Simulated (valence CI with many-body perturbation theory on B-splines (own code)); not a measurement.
## Th²⁷⁺: calculated level list

Calculated by valence CI with perturbative core correlation (CI+MBPT): three valence electrons over a frozen Dirac-Fock core [Kr] 4d10 4f14, a basis of 11 s, 11 p, 9 d, 7 f, 5 g, 2 h, 1 i functions for each j, with the one-electron correlation potential Σ1 (screened to all orders), the two-electron term Σ2, the three-electron term Σ3, Breit, model QED; selected single and double excitations, second order for the rest (own B-spline code, finite nucleus).

No measured spectrum was set against this ion. As an estimate, large intervals hold to a few tenths of a per cent, small ones and those within an open d or f shell to about a per cent. The list stops below the first excitations out of the core.

Levels 1 to 7 of 7, with energies above the lowest level, (5s^2 5p1/2) J=1/2. "Leading %" is the weight of the configuration and term that name the level; weights of strongly mixed levels are sums over their largest components and can fall short. In the jj column 3d3/2^4 stands for four electrons in 3d with j = 3/2. Lifetimes count E1, E2, E3, M1 and M2 decay at the calculated energies, and are blank where another channel may lead or the interval is too uncertain; long ones can be off by a factor of two.

```json
{"No.": "1", "Configuration": "5s2 5p", "Term": "2P°", "J": "1/2", "E (eV)": "0.00", "Leading %": "100", "Leading jj": "5s^2 5p1/2 (100 %)", "Second component": "", "Lifetime": ""}
{"No.": "2", "Configuration": "5s2 5p", "Term": "2P°", "J": "3/2", "E (eV)": "60.73", "Leading %": "99", "Leading jj": "5s^2 5p3/2 (99 %)", "Second component": "", "Lifetime": "856 ns"}
{"No.": "3", "Configuration": "5s 5p2", "Term": "4P", "J": "1/2", "E (eV)": "62.54", "Leading %": "56", "Leading jj": "5s 5p1/2^2 (98 %)", "Second component": "29 % 5s 5p2 2S", "Lifetime": "48.5 ps"}
{"No.": "4", "Configuration": "5s 5p2", "Term": "4P", "J": "3/2", "E (eV)": "115.66", "Leading %": "91", "Leading jj": "5s 5p1/2 5p3/2 (99 %)", "Second component": "7 % 5s 5p2 2D", "Lifetime": "264 ps"}
{"No.": "5", "Configuration": "5s 5p2", "Term": "2D", "J": "5/2", "E (eV)": "120.59", "Leading %": "59", "Leading jj": "5s 5p1/2 5p3/2 (98 %)", "Second component": "40 % 5s 5p2 4P", "Lifetime": "105 ps"}
{"No.": "6", "Configuration": "5s 5p2", "Term": "2D", "J": "3/2", "E (eV)": "127.09", "Leading %": "63", "Leading jj": "5s 5p1/2 5p3/2 (96 %)", "Second component": "32 % 5s 5p2 2P", "Lifetime": "4.01 ps"}
{"No.": "7", "Configuration": "5s 5p2", "Term": "2P", "J": "1/2", "E (eV)": "128.05", "Leading %": "70", "Leading jj": "5s 5p1/2 5p3/2 (97 %)", "Second component": "28 % 5s 5p2 4P", "Lifetime": "2.33 ps"}
```

The ionisation energy to 5s2 1S_0 of the next ion comes out as 851.78 eV (NIST: 870 ± 40 eV (theoretical)). All 7 levels together are meant to be complete up to 140.33 eV.

Time and hardware: the calculation behind this took 1.8 min of wall time on one thread of Intel Xeon Platinum 8375C (Ice Lake). The host was shared with other jobs.
